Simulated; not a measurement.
The structure below was handed to an optimiser as a first guess. C3H6Ge (intended: SMILES C#C[CH2][GeH3]), H5 moved onto Ge4.

```xyz
10

C      2.8201     0.5147     0.3060
C      1.7482    -0.0371     0.2927
C      0.4477    -0.7081     0.2768
Ge    -0.9554     0.5976    -0.0546
H     -0.7882    -0.5252    -1.1246
H      0.2718    -1.1976     1.2567
H      0.4361    -1.4736    -0.5260
H     -2.3301    -0.1179    -0.0705
H     -0.7103     1.2807    -1.4242
H     -0.9399     1.6665     1.0677
```
Charge 0, spin multiplicity 1.

Calculation: PBE0/def2-TZVP, restricted.

After 69 energy evaluations the energy has fallen by 77.4 kcal/mol and it ends as a complex of C3H2 + GeH4 (closest contact H5···H7 3.1 Å). Against the start: No longer counted as bonds: C3–Ge4 (1.95 → 4.00 Å). The end point (C1): very flat minimum (lowest mode 13 cm⁻¹; its symmetry is not resolved).

Final geometry:
```xyz
10

C      2.9903     0.7078     0.2565
C      2.2238    -0.3177     0.3085
C      1.4305    -1.3711     0.3613
Ge    -1.7647     0.9357    -0.3399
H     -1.5082    -0.5817    -0.3367
H      0.9267    -1.6592     1.2820
H      1.2495    -1.9929    -0.5132
H     -3.2583     1.1854    -0.5844
H     -0.9343     1.5812    -1.4547
H     -1.3553     1.5125     1.0206
```

Another start of this set ends 88.4 kcal/mol lower at this level (the intended structure, SMILES C#C[CH2][GeH3]; Cs). Distances between the pieces and their soft modes are only loosely converged. Bonds are judged by distance (1.2 times the sum of covalent radii, 1.32 for bridging hydrogen, 1.5 where pieces are held stiffly; atoms across a flat four-ring of two O, N, S or halogen bridges, and doubly bridged s-block atoms, are not joined).
